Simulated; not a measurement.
# Molecular dynamics of C2H2ClIOSi

The input (input.yaml):

```yaml
crystal:
  periodic: [false, false, false]
  atoms:
    - { symbol: Cl, position_ang: [-2.168155, -1.376382, -0.481745] }
    - { symbol: C, position_ang: [-0.66282, -0.6329, -0.117974] }
    - { symbol: C, position_ang: [-0.072199, 0.413925, -0.780523] }
    - { symbol: I, position_ang: [-0.815189, 1.587423, -2.372646] }
    - { symbol: O, position_ang: [1.086842, 0.811568, -0.150465] }
    - { symbol: Si, position_ang: [0.460585, -0.451496, 1.38667] }
    - { symbol: H, position_ang: [1.451762, -1.600929, 1.422729] }
    - { symbol: H, position_ang: [0.811274, 1.191691, 1.038154] }
basis:
  gaussian: { orbitals: def2-SVP }
hamiltonian:
  xc: revpbe
  dispersion: d4
md:
  timestep: 0.5
  n_steps: 200
  ensemble: nve
  temperature: 100.0
  initial_velocities: maxwell_boltzmann
  seed: 5773
```

Launched with:

```bash
$ dft run input.yaml --threads 2 --pin off --max-ram 3072MiB --backend cpu --events-out ev --progress --plain --runs-dir out
```

It starts at the highest image of a converged band, a first-order saddle point between two minima.

Output, in part (step lines, the closing report, with atoms numbered from 0):

```
md step     0: t =     0.00 fs  T =   100.0 K  F+E_penalty+E_count = -32638.71135889 eV  E_kin = 0.077556 eV  conserved = -32638.63380289 eV  (31 SCF iters)
md step     1: t =     0.50 fs  T =    99.4 K  F+E_penalty+E_count = -32638.71090940 eV  E_kin = 0.077108 eV  conserved = -32638.63380158 eV  (35 SCF iters)
md step     2: t =     1.00 fs  T =    97.7 K  F+E_penalty+E_count = -32638.70953400 eV  E_kin = 0.075738 eV  conserved = -32638.63379599 eV  (34 SCF iters)
md step     3: t =     1.50 fs  T =    94.8 K  F+E_penalty+E_count = -32638.70732699 eV  E_kin = 0.073541 eV  conserved = -32638.63378559 eV  (34 SCF iters)
md step     4: t =     2.00 fs  T =    91.1 K  F+E_penalty+E_count = -32638.70445185 eV  E_kin = 0.070679 eV  conserved = -32638.63377237 eV  (35 SCF iters)
md step     5: t =     2.50 fs  T =    86.9 K  F+E_penalty+E_count = -32638.70112092 eV  E_kin = 0.067364 eV  conserved = -32638.63375716 eV  (34 SCF iters)
md step     6: t =     3.00 fs  T =    82.3 K  F+E_penalty+E_count = -32638.69757388 eV  E_kin = 0.063832 eV  conserved = -32638.63374234 eV  (35 SCF iters)
md step     7: t =     3.50 fs  T =    77.8 K  F+E_penalty+E_count = -32638.69404756 eV  E_kin = 0.060318 eV  conserved = -32638.63372927 eV  (35 SCF iters)
[... lines left out ...]
Total energy: -32638.93469123 eV, -1199.4587264381 hartree
Atom 0 at    -2.069155    -1.358505    -0.449577 Å, force     0.197734     0.544830     0.182561 eV/Å
Atom 1 at    -0.653406    -0.433655    -0.002809 Å, force    -0.075661    -0.030234    -1.248771 eV/Å
Atom 2 at    -0.139369     0.648541    -0.666914 Å, force     1.860803    -0.944688     0.710979 eV/Å
Atom 3 at    -0.846973     1.593208    -2.433778 Å, force     0.326496    -0.070070     0.478513 eV/Å
Atom 4 at     1.200536     0.957285    -0.048519 Å, force    -1.016748    -0.090154    -1.080308 eV/Å
Atom 5 at     0.387252    -0.755750     1.540636 Å, force     0.654138     0.371932     0.681286 eV/Å
Atom 6 at     1.731643    -1.302576     0.956830 Å, force    -0.339676    -0.249346    -0.281410 eV/Å
Atom 7 at     1.978122     0.530943    -0.564820 Å, force    -1.607086     0.467730     0.557151 eV/Å
Dipole moment:     0.253240    -0.030272    -0.375679 e Å
```

The steps, from the saved trajectory:

```
time (fs)  T (K)  potential energy less start (eV)  conserved less start (meV/atom)
      0.0    100                             0.000                             0.00
      3.0     82                             0.014                             0.01
      6.0     62                             0.029                             0.01
      9.0     63                             0.029                             0.01
     12.0    102                            -0.002                             0.03
     15.0    267                            -0.129                             0.02
     18.0    475                            -0.291                             0.02
     21.0    715                            -0.478                            -0.09
     24.0    765                            -0.516                             0.00
     27.0    864                            -0.593                            -0.11
     30.0    745                            -0.500                             0.00
     33.0    605                            -0.391                             0.03
     36.0    635                            -0.416                            -0.07
     39.0    624                            -0.406                             0.01
     42.0    576                            -0.369                             0.02
     45.0    619                            -0.403                            -0.05
     48.0    690                            -0.457                             0.02
     51.0    718                            -0.479                            -0.04
     54.0    697                            -0.464                            -0.07
     57.0    558                            -0.355                             0.05
     60.0    467                            -0.285                            -0.02
     63.0    485                            -0.298                             0.00
     66.0    569                            -0.364                             0.00
     69.0    584                            -0.376                            -0.07
     72.0    506                            -0.315                             0.02
     75.0    495                            -0.306                            -0.02
     78.0    500                            -0.311                            -0.09
     81.0    407                            -0.238                             0.03
     84.0    444                            -0.267                            -0.07
     87.0    434                            -0.259                             0.04
     90.0    512                            -0.320                            -0.02
     93.0    557                            -0.355                            -0.05
     96.0    494                            -0.305                             0.04
     99.0    428                            -0.254                            -0.02
```

The run went to its last step. The conserved energy stayed within 0.11 meV per atom of its start (net change 0.037 meV per atom), so the integration is sound. The system heated up, since it started high on the potential surface and ran downhill. A run of 0.1 ps of so small a system gives no equilibrium averages. The orbitals stay closed-shell, which can raise the energy where a bond breaks towards radicals; this wasn't checked here.

The step under study would form O5–H8 and break Si6–H8. These pairs go: O5–H8 1.28 → 1.03 Å, Si6–H8 1.72 → 2.94 Å. In the last frame they stand as after the step (other bonds may differ from the relaxed reactants and products). Also parted: O5–Si6 2.09 → 2.47 Å. It ends as one piece, C2H2ClIOSi. Pairs count as bonded within 1.25 times the sum of covalent radii (0.12 Å more for H–H).

Last frame:

```xyz
8
Properties=species:S:1:pos:R:3
Cl -2.069 -1.359 -0.450
C -0.653 -0.434 -0.003
C -0.139 0.648 -0.667
I -0.847 1.593 -2.434
O 1.200 0.957 -0.049
Si 0.387 -0.756 1.541
H 1.732 -1.303 0.957
H 1.978 0.531 -0.565
```

Time of the run: 15 min on 2 threads of Arm Neoverse N1 (shared host), peak memory 0.18 GiB.
